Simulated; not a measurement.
Results of a calculation; reference values are marked as such.
Pu4+, 90 electrons, occupied as [Xe] 4f14 5d10 5f4 6s1 6p6 7p1 (not the ground configuration). Code: a radial shooting solver on a logarithmic mesh with Libxc functionals. Model: scalar-relativistic Kohn-Sham, PW91, spin-polarised, spherical densities, point nucleus; open shells are filled with parallel spins first (spin-orbit coupling, left out, can overturn this in heavy ions).

X-ray form factor f0, the Fourier transform of the density (f0(0) = 90):

| sin(theta)/lambda (1/angstrom) | f0 (electrons) |
|---|---|
| 0.05 | 88.994 |
| 0.1 | 86.315 |
| 0.15 | 82.661 |
| 0.2 | 78.587 |
| 0.25 | 74.403 |
| 0.3 | 70.300 |
| 0.4 | 62.838 |
| 0.5 | 56.606 |
| 0.6 | 51.362 |
| 0.8 | 42.857 |
| 1 | 36.359 |
| 1.25 | 30.145 |
| 1.5 | 25.191 |
| 2 | 18.212 |

Timing: the run behind this took 0.44 s (wall time) on one thread (processor not recorded).
